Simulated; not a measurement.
An input meant for PtO2⁺ (charge 1, doublet; atoms displaced at random, 0.08 Å in each coordinate).

```yaml
crystal:
  periodic: [false, false, false]
  atoms:
    - {symbol: Pt, position_ang: [0.234926, -0.039234, -0.025114]}
    - {symbol: O, position_ang: [-1.701811, 0.256066, -0.290120]}
    - {symbol: O, position_ang: [1.403639, -0.304248, 0.607871]}
basis:
  gaussian: {orbitals: def2-SVP}
total_charge: 1
magnetization: {spin_polarized: true, initial_magnetization: 1}
hamiltonian: {xc: {name: B2PLYP}}
scf: {omitted_lower_state_checks: [starts]}
relax: {f_tol: 0.0001, max_steps: 2}
```

```sh
$ dft run in.yaml --threads 4 --pin off --events-out ev --progress --plain --max-ram 3916MiB
```

It prints (some lines left out):

```
Functional definition: B2PLYP
645 factors; integrals over basis functions are off by at most 2.4e-4 eV
mean field evaluation 1: about -7285.9443 eV, gradient 5.6e1 eV
mean field evaluation 2: about -7285.9460 eV, gradient 5.6e1 eV
mean field evaluation 4: about -7290.8894 eV, gradient 4.9e1 eV
mean field evaluation 8: about -7299.8484 eV, gradient 2.3e0 eV
mean field evaluation 16: about -7299.8426 eV, gradient 1.5e-1 eV
mean field -7301.32692342 eV, -268.3188154187 hartree, gradient 2.5e-6 eV, S^2 2.106671; 0 other end points of the search recorded, 0 dependent functions left out
2 core orbitals not correlated: weight in the atoms' cores, before any rotation towards them, 1.000 or more for the frozen orbitals, at most 0.000 for the correlated occupied ones
reference -7301.32704953 eV, -268.3188200532 hartree; 15, 14 occupied and 43, 44 virtual orbitals, 645 factors
second order -22.72445856 eV of doubles, -0.00000000 eV of singles
relax step   1: F+E_penalty+E_count = -7307.46252724 eV  Δ(F+E_penalty+E_count) = +0.000e0 eV  max|allowed force component| = 4.567e1 eV/Å  Δτ_max = 0.0000 Å  (107 SCF iters, accepted)
645 factors; integrals over basis functions are off by at most 4.2e-4 eV
mean field evaluation 32: about -7306.8441 eV, gradient 6.7e0 eV
mean field -7307.69099433 eV, -268.5526907106 hartree, gradient 2.4e-6 eV, S^2 2.179196; 0 other end points of the search recorded, 0 dependent functions left out
2 core orbitals not correlated: weight in the atoms' cores, before any rotation towards them, 1.000 or more for the frozen orbitals, at most 0.000 for the correlated occupied ones
reference -7307.69112077 eV, -268.5526953573 hartree; 15, 14 occupied and 43, 44 virtual orbitals, 645 factors
second order -23.24005411 eV of doubles, -0.00000000 eV of singles
relax step   2: F+E_penalty+E_count = -7313.96580894 eV  Δ(F+E_penalty+E_count) = -6.503e0 eV  max|allowed force component| = 6.302e0 eV/Å  Δτ_max = 0.1570 Å  (64 SCF iters, accepted)
Error: geometry relaxation did not converge after 2 steps: max|allowed force component| = 6.30e0 eV/Å (threshold 1.0e-4). Raise `relax.max_steps` over both its present limit and 2, loosen `relax.f_tol`, or start from a geometry closer to equilibrium. Where this run's directory can be resumed (`checkpoint.write`), a resume goes on for up to `relax.max_steps` more
```

In this input the relaxation is allowed too few steps for its threshold. The SCF steps converged, but the relaxation ran out of steps.

Run time: the run behind this (3 atoms in its input) lasted 6.5 s of wall time on 4 threads of Arm Neoverse V1. The host was shared, so the time is rough. The program was a development build.
